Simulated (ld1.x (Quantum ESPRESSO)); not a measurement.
## Pseudopotential generation for nitrogen (N): ultrasoft, PBEsol, scalar-relativistic.

* Element: N
* Generator: ld1.x (Quantum ESPRESSO) 7.5
* Type: ultrasoft
* Functional: PBEsol
* Relativity: scalar-relativistic
* Frozen core: [He]
* Valence charge: 5
* Reference configuration: 2s2 2p2.5 (charge +0.5)
* Partial waves: 2s (bound): rcut 0.60, rcutus 0.75 bohr; 2s channel at 0.75 Ry: rcut 0.60, rcutus 0.75 bohr; 2p (bound): rcut 1.90, rcutus 2.55 bohr; 2p channel at 0.05 Ry: rcut 1.90, rcutus 2.55 bohr; 3d channel at 0.05 Ry: rc 2.45 bohr
* Local potential: the d channel
* Core correction: Bessel-smoothed model core inside 0.50 bohr
* Augmentation charge: built from norm-conserving waves at rcut, not smoothed further

(1) What does a ghost test show?

(2) Is the overlap operator S = 1 + Σ q|β⟩⟨β| positive definite (Bessel basis up to 400 Ry)?

(3) Tests: 2s2 2p3; 2s2 2p2; 2s2 2p1; 2s1 2p3; 2s0 2p5; 2s2 2p3.3; 2s1 2p0. Which has the largest error in its energy relative to the reference configuration, and how large is it?

Answers

(1) Ghost state, extra bound levels that the all-electron valence spectrum of the same l lacks: s at -107.8 eV (other channels not judged). A true bound ghost makes a file unfit for plane-wave use. The logarithmic derivative shows an extra or strongly shifted pseudo pole above the reference energy (p near 0.34 Ry).

(2) Yes: its lowest eigenvalue is 0.26 (p channel).

(3) 2s1 2p0, with +1897 meV (all-electron minus pseudo) on +161.60 eV.

Timing: the run behind this took 1 s of wall time on one thread (processor not recorded).
